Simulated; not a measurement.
Results of a calculation; reference values are marked as such.
Kinetic energies: the exact non-interacting value of the Kohn-Sham orbitals and orbital-free approximations, as 100 (|E| - |E exact|)/|E exact|, negative where the magnitude is too small. Species: Ne3+ [He] 2s2 2p3; Db12+ [Rn] 5f7; Fr4+ [Hg] 6p3; Sc20+ 1s1. Code: a radial shooting solver on a logarithmic mesh with Libxc functionals. Model: non-relativistic Kohn-Sham, LDA (Slater exchange, Perdew-Wang correlation), spin-polarised, spherical densities, point nucleus. Every spin shell is full or empty, so the densities are truly spherical. Functionals are evaluated on that one density, not self-consistently.

| functional | Ne3+ | Db12+ | Fr4+ | Sc20+ |
|---|---|---|---|---|
| exact (hartree) | 123.207 | 35062.9 | 22460.1 | 219.582 |
| Thomas-Fermi | -8.64 | -4.23 | -4.48 | -8.25 |
| von Weizsacker | -24.58 | -67.65 | -65.60 | 0.00 |
| TF + vW/9 | -0.26 | -0.64 | -0.66 | +2.87 |
| TF + vW/5 | +6.44 | +2.24 | +2.40 | +11.75 |
| LC94 | +0.10 | +0.03 | +0.04 | +2.35 |
| APBEK | +0.18 | +0.05 | +0.06 | +2.19 |
| revAPBEK | +0.74 | +0.17 | +0.19 | +3.08 |
| Thakkar | +0.09 | -0.85 | -0.79 | +2.54 |
| Pearson | -2.78 | -0.76 | -0.80 | -2.23 |
| LKT | +41.19 | +14.40 | +15.42 | +62.76 |
| PG1 | +34.64 | +11.19 | +12.01 | +55.46 |
| DePristo-Kress | -0.52 | -0.20 | -0.19 | +3.07 |
| Ernzerhof | +1.06 | -0.46 | -0.46 | +6.84 |

Run times: 4 timed runs behind this took 0.04 to 0.33 s of wall time each, on one thread of Intel Xeon Platinum 8488C. The hosts were shared, so the times are rough.
